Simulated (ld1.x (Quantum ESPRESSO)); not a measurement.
# Building the TM semilocal potential for Lu (PW91, scalar-relativistic).

ld1.x (Quantum ESPRESSO) 7.5 was run on this input:

```
&input
   title='Lu', zed=71., rel=1, dft='PW91', iswitch=3,
   config='[Xe] 4f13.5 5d1.5 6s2 6p0',
   nld=4, rlderiv=1.85, eminld=-16.0, emaxld=5.0, deld=0.04
 /
 &inputp
   pseudotype=1, tm=.true., lloc=3,
   nlcc=.true., new_core_ps=.true.,
   file_pseudopw='Lu.pp', file_wfcaegen='ae.wfc', file_wfcncgen='nc.wfc'
 /
4
5S  1  0   2.00   0.00  1.70  1.70  0.0
5P  2  1   6.00   0.00  1.45  1.45  0.0
4D  3  2  10.00   0.00  0.70  0.70  0.0
4F  4  3  13.50   0.00  0.85  0.85  0.0
 &test
   configts(1)='4d10 4f13.5 5s2 5p6 5d1.5 6s2 6p0'
 /
```

Command:

```bash
ld1.x < Lu.in > Lu.out
```

The program printed (shortened: banner, matrices, multipoles, cross overlaps and the repeated all-electron block are left out):

```
Program LD1 v.7.5
     --------------------------- All-electron run ----------------------------

     Lu
     scalar relativistic calculation

     atomic number is 71.00
     dft =PW91   lsd =0 sic =0 latt =0  beta=0.20 tr2=1.0E-14
     Exchange-correlation= PW91
                           (   1   4   2   2   0   0   0)
     mesh =1271 r(mesh) = 100.71756 a.u. xmin = -7.00 dx = 0.01250
     1 Ry =  13.60569312 eV, c = 137.03599908

     n l     nl                  e(Ry)          e(Ha)          e(eV)
     1 0     1S 1( 2.00)     -4649.2147     -2324.6073    -63255.7881
     2 0     2S 1( 2.00)      -791.6531      -395.8266    -10770.9898
     2 1     2P 1( 6.00)      -696.4487      -348.2243     -9475.6670
     3 0     3S 1( 2.00)      -179.6605       -89.8303     -2444.4062
     3 1     3P 1( 6.00)      -151.0968       -75.5484     -2055.7764
     4 0     4S 1( 2.00)       -36.0068       -18.0034      -489.8970
     4 1     4P 1( 6.00)       -26.6292       -13.3146      -362.3081
     3 2     3D 1(10.00)      -116.8152       -58.4076     -1589.3516
     5 0     5S 1( 2.00)        -4.6449        -2.3224       -63.1965
     5 1     5P 1( 6.00)        -2.4505        -1.2253       -33.3413
     4 2     4D 1(10.00)       -14.4010        -7.2005      -195.9357
     4 3     4F 1(13.50)        -0.9691        -0.4846       -13.1855
     5 2     5D 1( 1.50)        -0.1715        -0.0857        -2.3329
     6 0     6S 1( 2.00)        -0.3602        -0.1801        -4.9007
     6 1     6P 1( 0.00)        -0.1040        -0.0520        -1.4151

     final scf error:  6.3E-15 reached in  32 iterations

     Etot =  -29129.417133 Ry,  -14564.708566 Ha, -396325.910359 eV

     Ekin =   31833.959563 Ry,   15916.979782 Ha,  433123.084707 eV
     Encl =  -71766.537208 Ry,  -35883.268604 Ha, -976433.481754 eV
     Eh   =   11406.083288 Ry,    5703.041644 Ha,  155187.668947 eV
     Exc  =    -602.922775 Ry,    -301.461388 Ha,   -8203.182259 eV

     normalization and overlap integrals

     s(1S/1S) =  1.000000  <r> =   0.0193  <r2> =    0.0005  r(max) =   0.0121
     s(2S/2S) =  1.000000  <r> =   0.0818  <r2> =    0.0079  r(max) =   0.0689
     s(2P/2P) =  1.000000  <r> =   0.0729  <r2> =    0.0065  r(max) =   0.0564
     s(3S/3S) =  1.000000  <r> =   0.2126  <r2> =    0.0517  r(max) =   0.1969
     s(3P/3P) =  1.000000  <r> =   0.2123  <r2> =    0.0523  r(max) =   0.1920
     s(4S/4S) =  1.000000  <r> =   0.4777  <r2> =    0.2576  r(max) =   0.4437
     s(4P/4P) =  1.000000  <r> =   0.5074  <r2> =    0.2930  r(max) =   0.4664
     s(3D/3D) =  1.000000  <r> =   0.1925  <r2> =    0.0434  r(max) =   0.1572
     s(5S/5S) =  1.000000  <r> =   1.1627  <r2> =    1.5221  r(max) =   1.0380
     s(5P/5P) =  1.000000  <r> =   1.3782  <r2> =    2.1636  r(max) =   1.1910
     s(4D/4D) =  1.000000  <r> =   0.5466  <r2> =    0.3467  r(max) =   0.4782
     s(4F/4F) =  1.000000  <r> =   0.7067  <r2> =    0.6556  r(max) =   0.4664
     s(5D/5D) =  1.000000  <r> =   2.6817  <r2> =    9.1258  r(max) =   1.7768
     s(6S/6S) =  1.000000  <r> =   3.5552  <r2> =   14.4372  r(max) =   3.0036
     s(6P/6P) =  1.000000  <r> =   5.3040  <r2> =   32.7607  r(max) =   4.1571

     ------------------------ End of All-electron run ------------------------

     --------------------- Generating NC pseudopotential ---------------------

      Generating local pot.: lloc=3, matching radius rcloc =   0.8500

      Computing core charge for nlcc:

       r > 0.30 : true rho core
      Core charge pseudized with two Bessel functions
      Integrated core pseudo-charge :  31.17

      Wfc   5S  rcut= 1.711  Using Troullier-Martins method

      Wfc   5P  rcut= 1.437  Using Troullier-Martins method

      Wfc   4D  rcut= 0.696  Using Troullier-Martins method

     ------------------- End of pseudopotential generation -------------------

     Computing logarithmic derivative in   1.85631
     Computing logarithmic derivative in   1.85631
     Computing the partial wave expansion
     R is outside the sphere for l=    0 j= 0.00
     R is outside the sphere for l=    1 j= 0.00
     R is outside the sphere for l=    2 j= 0.00
       no projector for channel:   3

     ---------------------- Testing the pseudopotential ----------------------

     Lu
     scalar relativistic calculation

     atomic number is 71.00   valence charge is 35.00
     dft =PW91   lsd =0 sic =0 latt =0  beta=0.20 tr2=1.0E-14
     mesh =1271 r(mesh) = 100.71756 xmin = -7.00 dx = 0.01250

     n l     nl             e AE (Ry)        e PS (Ry)    De AE-PS (Ry)
     3 2     4D   1(10.00)      -14.40100      -14.40148        0.00048
     4 3     4F   1(13.50)       -0.96912       -0.96899       -0.00012
     1 0     5S   1( 2.00)       -4.64486       -4.64486        0.00000
     2 1     5P   1( 6.00)       -2.45054       -2.45057        0.00003
     4 2     5D   1( 1.50)       -0.17147       -0.17247        0.00100
     2 0     6S   1( 2.00)       -0.36019       -0.41489        0.05470  !
     3 1     6P   1( 0.00)       -0.10401       -0.10475        0.00074

     eps = 5.3E-15  iter = 26

     Etot =  -29129.417133 Ry,  -14564.708566 Ha, -396325.910359 eV
     Etotps = -1614.884236 Ry,    -807.442118 Ha,  -21971.619340 eV

     Ekin =    1099.730404 Ry,     549.865202 Ha,   14962.594400 eV
     Encl =   -3781.268333 Ry,   -1890.634166 Ha,  -51446.776553 eV
     Ehrt =    1237.500675 Ry,     618.750337 Ha,   16837.054420 eV
     Ecxc =    -328.025834 Ry,    -164.012917 Ha,   -4463.018831 eV
     (Ecc =    -213.833405 Ry,    -106.916702 Ha,   -2909.351687 eV)
     Epseu=     157.178852 Ry,      78.589426 Ha,    2138.527224 eV

     ---------------------- End of pseudopotential test ----------------------
```

A Bessel basis up to 400 Ry misses an occupied level by 0.05 Ry, so cutoffs and ghosts were not judged. The potential misses its own reference levels by up to 0.7 eV. ld1.x takes every shell without a wave as core, so the model core holds the 5d, 6s electrons as well and exchange and correlation see them twice. This cancels in the reference configuration, but the file is broken for other ones, and its errors say nothing about a proper core correction.

Generation and configuration tests took about 2.8 s on one core of a shared server CPU.

Transferability test of the new file with ld1.x, input:

```
&input
   title='Lu', zed=71., rel=1, dft='PW91', iswitch=2,
   config='[Xe] 4f13.5 5d1.5 6s2 6p0'
 /
 &test
   file_pseudo='Lu.pp', nconf=8,
   configts(1)='4d10 4f13.5 5s2 5p6 5d1.5 6s2 6p0',
   configts(2)='4d10 4f14 5s2 5p6 5d1 6s2 6p0',
   configts(3)='4d10 4f14 5s2 5p6 5d1 6s1 6p0',
   configts(4)='4d10 4f14 5s2 5p6 5d1 6s0 6p0',
   configts(5)='4d9 4f14 5s2 5p6 5d1 6s2 6p0',
   configts(6)='4d10 4f14 5s2 5p6 5d1 6s1 6p1',
   configts(7)='4d10 4f14 5s2 5p6 5d1 6s1.5 6p0',
   configts(8)='4d10 4f13 5s2 5p6 5d0 6s0 6p0'
 /
```

```bash
ld1.x < Lu.test.in > Lu.test.out
```

Pseudopotential blocks of its output, shortened (energy terms left out; the distinct warnings before each block abridged to one line each):

```
     ---------------------- Testing the pseudopotential ----------------------

     n l     nl             e AE (Ry)        e PS (Ry)    De AE-PS (Ry)
     3 2     4D   1(10.00)      -14.40100      -14.40148        0.00048
     4 3     4F   1(13.50)       -0.96912       -0.96899       -0.00012
     1 0     5S   1( 2.00)       -4.64486       -4.64486        0.00000
     2 1     5P   1( 6.00)       -2.45054       -2.45057        0.00003
     4 2     5D   1( 1.50)       -0.17147       -0.17247        0.00100
     2 0     6S   1( 2.00)       -0.36019       -0.41489        0.05470  !
     3 1     6P   1( 0.00)       -0.10401       -0.10475        0.00074

     eps = 5.9E-15  iter = 28

     Etot =  -29129.417133 Ry,  -14564.708566 Ha, -396325.910359 eV
     Etotps = -1614.884232 Ry,    -807.442116 Ha,  -21971.619286 eV

     ---------------------- End of pseudopotential test ----------------------

          ---------------------- Testing the pseudopotential ----------------------

     n l     nl             e AE (Ry)        e PS (Ry)    De AE-PS (Ry)
     3 2     4D   1(10.00)      -14.10827      -14.11576        0.00749  !
     4 3     4F   1(14.00)       -0.71125       -0.72074        0.00949  !
     1 0     5S   1( 2.00)       -4.49172       -4.49334        0.00162
     2 1     5P   1( 6.00)       -2.33052       -2.33997        0.00945  !
     4 2     5D   1( 1.00)       -0.13222       -0.13706        0.00484
     2 0     6S   1( 2.00)       -0.34560       -0.39392        0.04831  !
     3 1     6P   1( 0.00)       -0.10146       -0.10252        0.00106

     eps = 8.2E-15  iter = 21

     Etot =  -29129.762520 Ry,  -14564.881260 Ha, -396330.609587 eV
     Etotps = -1615.228867 Ry,    -807.614433 Ha,  -21976.308286 eV
     dEtot_ae =      -0.345387 Ry
     dEtot_ps =      -0.344635 Ry,   Delta E=      -0.000752 Ry

     ---------------------- End of pseudopotential test ----------------------

          ---------------------- Testing the pseudopotential ----------------------

     n l     nl             e AE (Ry)        e PS (Ry)    De AE-PS (Ry)
     3 2     4D   1(10.00)      -14.60270      -14.66627        0.06357  !
     4 3     4F   1(14.00)       -1.20552       -1.26926        0.06374  !
     1 0     5S   1( 2.00)       -4.98665       -5.03801        0.05137  !
     2 1     5P   1( 6.00)       -2.82545       -2.88160        0.05615  !
     4 2     5D   1( 1.00)       -0.58293       -0.63072        0.04780  !
     2 0     6S   1( 1.00)       -0.75383       -0.85802        0.10420  !
     3 1     6P   1( 0.00)       -0.44490       -0.48590        0.04100  !

     eps = 1.8E-15  iter = 23

     Etot =  -29129.217651 Ry,  -14564.608826 Ha, -396323.196276 eV
     Etotps = -1614.609324 Ry,    -807.304662 Ha,  -21967.878972 eV
     dEtot_ae =       0.199481 Ry
     dEtot_ps =       0.274908 Ry,   Delta E=      -0.075427 Ry

     ---------------------- End of pseudopotential test ----------------------

          ---------------------- Testing the pseudopotential ----------------------

     n l     nl             e AE (Ry)        e PS (Ry)    De AE-PS (Ry)
     3 2     4D   1(10.00)      -15.19071      -15.32103        0.13033  !
     4 3     4F   1(14.00)       -1.79321       -1.92064        0.12743  !
     1 0     5S   1( 2.00)       -5.57601       -5.68267        0.10667  !
     2 1     5P   1( 6.00)       -3.41149       -3.51926        0.10778  !
     4 2     5D   1( 1.00)       -1.11137       -1.20915        0.09778  !
     2 0     6S   1( 0.00)       -1.21400       -1.38601        0.17200  !
     3 1     6P   1( 0.00)       -0.84587       -0.43829       -0.40758  !

     eps = 5.6E-15  iter = 22

     Etot =  -29128.240080 Ry,  -14564.120040 Ha, -396309.895741 eV
     Etotps = -1613.491793 Ry,    -806.745896 Ha,  -21952.674189 eV
     dEtot_ae =       1.177053 Ry
     dEtot_ps =       1.392439 Ry,   Delta E=      -0.215386 Ry

     ---------------------- End of pseudopotential test ----------------------

          ---------------------- Testing the pseudopotential ----------------------

     n l     nl             e AE (Ry)        e PS (Ry)    De AE-PS (Ry)
     3 2     4D   1( 9.00)      -15.49767      -15.47471       -0.02296  !
     4 3     4F   1(14.00)       -1.99461       -1.98231       -0.01231  !
     1 0     5S   1( 2.00)       -5.49738       -5.49363       -0.00375
     2 1     5P   1( 6.00)       -3.24851       -3.23220       -0.01631  !
     4 2     5D   1( 1.00)       -0.79899       -0.80314        0.00415
     2 0     6S   1( 2.00)       -0.86581       -0.97034        0.10453  !
     3 1     6P   1( 0.00)       -0.50978       -0.52578        0.01600  !

     eps = 2.6E-15  iter = 22

     Etot =  -29115.006294 Ry,  -14557.503147 Ha, -396129.840909 eV
     Etotps = -1600.457020 Ry,    -800.228510 Ha,  -21775.327077 eV
     dEtot_ae =      14.410839 Ry
     dEtot_ps =      14.427211 Ry,   Delta E=      -0.016373 Ry

     ---------------------- End of pseudopotential test ----------------------

          ---------------------- Testing the pseudopotential ----------------------

     n l     nl             e AE (Ry)        e PS (Ry)    De AE-PS (Ry)
     3 2     4D   1(10.00)      -14.21507      -14.25286        0.03779  !
     4 3     4F   1(14.00)       -0.81807       -0.85564        0.03757  !
     1 0     5S   1( 2.00)       -4.59977       -4.62405        0.02429  !
     2 1     5P   1( 6.00)       -2.43776       -2.46751        0.02974  !
     4 2     5D   1( 1.00)       -0.21272       -0.23234        0.01962  !
     2 0     6S   1( 1.00)       -0.40786       -0.47283        0.06497  !
     3 1     6P   1( 1.00)       -0.14711       -0.15066        0.00355

     eps = 9.0E-15  iter = 28

     Etot =  -29129.509620 Ry,  -14564.754810 Ha, -396327.168715 eV
     Etotps = -1614.921686 Ry,    -807.460843 Ha,  -21972.128871 eV
     dEtot_ae =      -0.092487 Ry
     dEtot_ps =      -0.037454 Ry,   Delta E=      -0.055034 Ry

     ---------------------- End of pseudopotential test ----------------------

          ---------------------- Testing the pseudopotential ----------------------

     n l     nl             e AE (Ry)        e PS (Ry)    De AE-PS (Ry)
     3 2     4D   1(10.00)      -14.34194      -14.37584        0.03391  !
     4 3     4F   1(14.00)       -0.94485       -0.97996        0.03511  !
     1 0     5S   1( 2.00)       -4.72551       -4.75088        0.02537  !
     2 1     5P   1( 6.00)       -2.56463       -2.59645        0.03182  !
     4 2     5D   1( 1.00)       -0.34638       -0.37120        0.02482  !
     2 0     6S   1( 1.50)       -0.54279       -0.61638        0.07358  !
     3 1     6P   1( 0.00)       -0.26554       -0.28384        0.01830  !

     eps = 4.4E-15  iter = 24

     Etot =  -29129.541206 Ry,  -14564.770603 Ha, -396327.598456 eV
     Etotps = -1614.977219 Ry,    -807.488609 Ha,  -21972.884438 eV
     dEtot_ae =      -0.124073 Ry
     dEtot_ps =      -0.092987 Ry,   Delta E=      -0.031086 Ry

     ---------------------- End of pseudopotential test ----------------------

          Warning: n=2, l=0 expected 1 nodes, found 2
     ---------------------- Testing the pseudopotential ----------------------

     n l     nl             e AE (Ry)        e PS (Ry)    De AE-PS (Ry)
     3 2     4D   1(10.00)      -17.71319      -17.87177        0.15857  !
     4 3     4F   1(13.00)       -4.23854       -4.38654        0.14800  !
     1 0     5S   1( 2.00)       -7.77598       -7.91020        0.13422  !
     2 1     5P   1( 6.00)       -5.49459       -5.61262        0.11803  !
     4 2     5D   1( 0.00)       -2.84897       -2.96832        0.11935  !
     2 0     6S   1( 0.00)       -2.57333       -2.88475        0.31143  !
     3 1     6P   1( 0.00)       -2.00283       -2.15692        0.15409  !

     eps = 9.1E-15  iter = 20

     Etot =  -29123.324597 Ry,  -14561.662298 Ha, -396243.017187 eV
     Etotps = -1608.331001 Ry,    -804.165500 Ha,  -21882.458036 eV
     dEtot_ae =       6.092536 Ry
     dEtot_ps =       6.553231 Ry,   Delta E=      -0.460695 Ry

     ---------------------- End of pseudopotential test ----------------------
```
